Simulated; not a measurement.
Consider the cleavage of the Si–Sb bond: `[CH3][Sb]([CH3])[SiH3]` + `C[SiH2][AlH][OH]` → `C[SiH2][AlH][O][SiH3]` + `[CH3][SbH][CH3]`.

Gas-phase electronic energies from the program, PBE0-D4/def2-TZVP geometries. CCSD(T)/CBS adds triple-zeta CCSD(T) − MP2 to the extrapolated MP2 energy (def2 sets, frozen cores). Functionals use def2-TZVPP. Elements past krypton have def2 core potentials. For Sb outer-core shells are correlated without core-valence functions, which leaves a few kJ/mol of doubt a bond. One conformer a species, not always the lowest.

(1) Is it downhill or uphill in electronic energy at CCSD(T)/CBS, and by how much? (Estimate.)

(2) What do these levels give: PBE-D4, r2SCAN-D4, PBE0-D4, ωB97X-V, PBE, r2SCAN, PBE0, MP2/def2-TZVPP, CCSD/def2-TZVPP, CCSD(T)/def2-TZVPP, HF/CBS(def2), MP2/CBS(def2)? (Best estimate.)

Largest T1 diagnostic among the species: 0.012.

## Answers

(1) The program gave: Downhill: ΔE = -72.6 kJ/mol.

(2) Computed: PBE-D4 -53.7, r2SCAN-D4 -72.0, PBE0-D4 -61.9, ωB97X-V -77.4, PBE -55.6, r2SCAN -72.2, PBE0 -63.6, MP2/def2-TZVPP -75.3, CCSD/def2-TZVPP -83.0, CCSD(T)/def2-TZVPP -78.1, HF/CBS(def2) -110.0, MP2/CBS(def2) -69.8 kJ/mol.

The D4 term adds +3.4 kJ/mol with B3LYP and +1.7 kJ/mol with PBE0; it sums over pairs of atoms, weighted by their polarisabilities, and B3LYP, whose exchange is more repulsive, gets the larger term. From PBE to PBE0 (25 % exact exchange), in def2-TZVPP and without D4, ΔE moves by −8.0 kJ/mol. In def2-TZVPP, CCSD(T) changes the Hartree–Fock value by +29.0 kJ/mol (the triples alone add +4.8 kJ/mol) and MP2 changes it by +31.9 kJ/mol.

B3LYP here is the variant with VWN-RPA as its local correlation; programs differ in this.

Wall times of runs on species here (10 to 14 atoms): PBE-D4/def2-TZVPP single point (4 runs), 2 to 5.5 s each; r2SCAN-D4/def2-TZVPP single point (4 runs), 3.3 to 11 s each; PBE0-D4/def2-TZVP relaxation (4 runs), 18 s to 2.2 min each; CCSD(T)/def2-TZVPP single point (4 runs), 44 s to 9.3 min each. They ran on 2 to 4 threads of Intel Xeon Platinum 8488C (where recorded). Some hosts were shared, so the times are rough. The program was a development build.
